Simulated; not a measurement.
Computed with an electronic-structure code on PBE0-D4/def2-TZVP structures; ΔE is electronic, products minus reactants. CCSD(T)/CBS adds triple-zeta CCSD(T) − MP2 to the extrapolated MP2 energy (def2 sets, frozen cores). DFT in def2-TZVPP. B3LYP here is the variant with VWN-RPA as its local correlation; programs differ in this. def2 core potentials past Kr. For Te outer-core shells are correlated without core-valence functions, which leaves a few kJ/mol of doubt a bond. One conformer a species, not always the lowest.

`[BH2][AlH][CH3]` + `CNC[TeH]` → `BNC[TeH]` + `[CH3][AlH][CH3]`  (redistribution)

(1) Is it downhill or uphill in electronic energy at CCSD(T)/CBS, and by how much? (An estimate is asked.)

(2) What do these levels give: B3LYP-D4, ωB97M-V, B2PLYP, B3LYP, HF/def2-TZVPP, MP2/def2-TZVPP, SCS-MP2/def2-TZVPP, CCSD/def2-TZVPP, CCSD(T)/def2-TZVPP, MP2/def2-QZVPP, SCS-MP2/def2-QZVPP, CCSD/CBS(def2)? (Estimate.)

Largest T1 diagnostic among the species: 0.012.

Answers

(1) The calculation gave: Downhill: ΔE = -2.70 eV.

(2) The program gave: B3LYP-D4 -2.74, ωB97M-V -2.76, B2PLYP -2.76, B3LYP -2.74, HF/def2-TZVPP -2.53, MP2/def2-TZVPP -2.81, SCS-MP2/def2-TZVPP -2.72, CCSD/def2-TZVPP -2.65, CCSD(T)/def2-TZVPP -2.69, MP2/def2-QZVPP -2.82, SCS-MP2/def2-QZVPP -2.73, CCSD/CBS(def2) -2.66 eV.

In def2-TZVPP, CCSD(T) changes the Hartree–Fock value by −0.15 eV (the triples alone add −0.04 eV) and MP2 changes it by −0.28 eV.

Wall times of runs on species here (9 to 11 atoms): PBE0-D4/def2-TZVPP single point (4 runs), 2.5 to 2.8 s each; B97M-V/def2-TZVPP single point (3 runs), 9 to 9.5 s each; PBE0-D4/def2-TZVP relaxation (4 runs), 12 to 39 s each; CCSD(T)/def2-TZVPP single point (4 runs), 32 s to 3.4 min each. They ran on 2 to 4 threads of Arm Neoverse V1 (where recorded). Some hosts were shared, so the times are rough. The program was a development build.
